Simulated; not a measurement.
Reactions of C3H5F3O, SMILES `CC(F)OC(F)F`.

Program: an electronic-structure code. Geometries: PBE0-D4/def2-TZVP. ΔE: electronic, gas phase. CCSD(T)/CBS is the MP2 limit (def2-TZVPP, def2-QZVPP) plus CCSD(T) − MP2 in def2-TZVPP, frozen cores. This one scheme is used for every species, atoms too. For atomizations the MP2-based limit and the directly extrapolated one differ by several kJ/mol either way, and by 10 to 25 for some Ge, Se and Sn compounds, so smaller differences from it don't rank the levels. Open shells (•) are unrestricted, without spin–orbit coupling. Spin–orbit coupling would lower the free atoms: a little for C, F, O. One conformer a species, not always the lowest.

(1) Order these by ΔE at CCSD(T)/CBS, lowest first. (Best estimate.)
A. `CC(F)OC(F)F` → `F[C]F` + `CC(O)F`
B. `CC(F)OC(F)F` + `OC(O)(O)S` → `COC(O)(O)S` + `FCOC(F)F`
C. `CC(F)OC(F)F` → 3 C• + 3 F• + 5 H• + O•
D. `CC(F)OC(F)F` + `N[SiH3]` → `N[SiH2]C(F)F` + `CC(O)F`
E. `CC(F)OC(F)F` + H₂ → `CCOC(F)F` + H–F
F. `CC(F)OC(F)F` → `COC(F)(F)CF`
G. `CC(F)OC(F)F` → `FCOC(F)F` + `[CH2]` (triplet)
H. `CC(F)OC(F)F` + H₂ → `FCOC(F)F` + CH₄

Largest T1 diagnostic: 0.017, for `F[C]F`.

## Answers

(1) E (-65.4 kJ/mol), H (-39.1 kJ/mol), D (+0.4 kJ/mol), F (+39.4 kJ/mol), B (+75.6 kJ/mol), A (+248.2 kJ/mol), G (+464.1 kJ/mol), C (+4804.3 kJ/mol).

Wall times of runs on species here (2 to 12 atoms): PBE0-D4/def2-TZVPP single point (14 runs), 0.05 to 10 s each; CCSD(T)/def2-TZVPP single point (14 runs), 0.1 s to 9.5 min each. They ran on 2 to 4 threads of various AMD EPYC, Arm Neoverse and Intel Xeon processors (where recorded). Some hosts were shared, so the times are rough. The program was a development build.
